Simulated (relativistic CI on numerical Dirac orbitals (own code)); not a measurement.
## Radial parameters of Cn IX

These numbers are calculated, not measured: Dirac-Coulomb-Breit CI, KLI orbitals optimised for each configuration, model QED (radiative potential, 1s self-energy scaled to tabulated hydrogen-like ionisation energies up to Z = 110 and extrapolated), unscaled Slater integrals (own radial code, finite nucleus).

Slater integrals F^k, G^k are unscaled and averaged over j, outside the closed core [Xe] 4f14 5d10 5f14 6s2; ζ comes from projecting the Hamiltonian with its Breit term on Σ l·s of the shell.

- 6p⁶6d⁴: F^2(6d,6d) = 76359, F^4(6d,6d) = 52458, ζ(6d) = 14132 cm⁻¹; <r>(6d) = 1.418, <r^2>(6d) = 2.246 (bohr units).
- 6p⁶6d³7s: F^2(6d,6d) = 76535, F^4(6d,6d) = 52573, ζ(6d) = 14424, G^2(6d,7s) = 37835 cm⁻¹; <r>(6d) = 1.414, <r^2>(6d) = 2.233, <r>(7s) = 1.842, <r^2>(7s) = 3.746 (bohr units).
- 6p⁶6d³6f: F^2(6d,6d) = 76708, F^4(6d,6d) = 52699, ζ(6d) = 14603, F^2(6d,6f) = 52604, F^4(6d,6f) = 33296, G^1(6d,6f) = 54610, G^3(6d,6f) = 34743, G^5(6d,6f) = 25242, ζ(6f) = 804.39 cm⁻¹; <r>(6d) = 1.41, <r^2>(6d) = 2.222, <r>(6f) = 2.046, <r^2>(6f) = 4.689 (bohr units).

Give the Racah parameters of the d shell in 6p⁶6d⁴.

B = F²/49 − 5F⁴/441 = 964 cm⁻¹ and C = 35F⁴/441 = 4163 cm⁻¹.

In this model ζ of a weakly bound d, f or g electron outside closed shells comes out too small, for d by up to a factor of two or three and at times with the wrong sign; that of an outer p electron is too small as well.

Averages of the first 10 configurations, taken without configuration mixing, which lowers the lowest level and can move excited configurations by several eV; other configurations of the list can lie among them:

```csv
Configuration,Parity,States,Average energy above the lowest level (eV)
6p⁶6d⁴,even,210,11.9
6p⁶6d³7s,even,240,24.5
6p⁶6d³6f,odd,1680,60.2
6p⁶6d³7p,odd,720,45.6
6p⁶6d²7s7p,odd,540,58.7
6p⁵6d⁵,odd,1512,82.5
6p⁶6d²6f7s,odd,1260,74.0
6p⁶6d³6g,even,2160,94.1
6p⁶6d³7d,even,1200,67.1
6p⁶6d³8s,even,240,69.3
```

The calculation behind this needed 3.6 s of wall time on one thread of Arm Neoverse V2. The host was shared with other jobs.
